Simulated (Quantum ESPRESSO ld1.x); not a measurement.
Problem. The aim is the fermium ion Fm2+ in [Rn] 5f12. This ld1.x (Quantum ESPRESSO 7.5) run was made with `OMP_NUM_THREADS=1 ld1.x < ld1.in > ld1.out`. Can the result be used? Name any fault.

```
 &input
    zed=100.0,
    iswitch=1,
    rel=1,
    dft='PZ',
    config='[Rn] 5f12',
    relpert=.true.,
    prefix='ld1',
    max_out_wfc=37,
    file_charge='ld1.rho',
 /
```

Output (excerpt):

```
     Program LD1 v.7.5 starts

 %%%%%%%%%%%%%%%%%%%%%%%%%%%%%%%%%%%%%%%%%%%%%%%%%%%%%%%%%%%%%%%%%%%%%%%%%%%%%%
     Error in routine ld1_readin (1):
     perturbative SO-splitting for AE calculations with rel=0 only
 %%%%%%%%%%%%%%%%%%%%%%%%%%%%%%%%%%%%%%%%%%%%%%%%%%%%%%%%%%%%%%%%%%%%%%%%%%%%%%

     stopping ...
```

Solution. No (refused). The line at issue: relpert=.true.. The program stops in ld1_readin with "perturbative SO-splitting for AE calculations with rel=0 only": the perturbative correction needs rel = 0. The sound input gives -34716.148 hartree.
